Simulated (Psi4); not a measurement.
Here is a job for Psi4.
```
memory 2 GB

molecule {
1 2
C    -0.00131604    0.04523262   -1.08238306
Cl    0.00077875   -0.02676598    0.64048998
H    -0.03211593    1.09416315   -1.42147319
H     0.90873300   -0.42897516   -1.48626886
H    -0.88195964   -0.48156210   -1.48628921
}

set {
  basis def2-svp
  reference uhf
  cc_type df
  mp2_type df
  scf_type df
}

energy('mp2')
print_variables()
```

### Question
What is the computed nuclear repulsion energy (MP2/def2-SVP run with Psi4)?

### Answer
52.3232 Eh

### Question
What SCF-reference <S^2> does MP2/def2-SVP give?

### Answer
0.758

### Question
Predict the MP2 correlation energy from MP2/def2-SVP.

### Answer
-0.2696 Eh

### Question
What number of basis functions does MP2/def2-SVP give?

### Answer
47

These values belong to the state on which the SCF converged, which isn't shown to be the lowest.
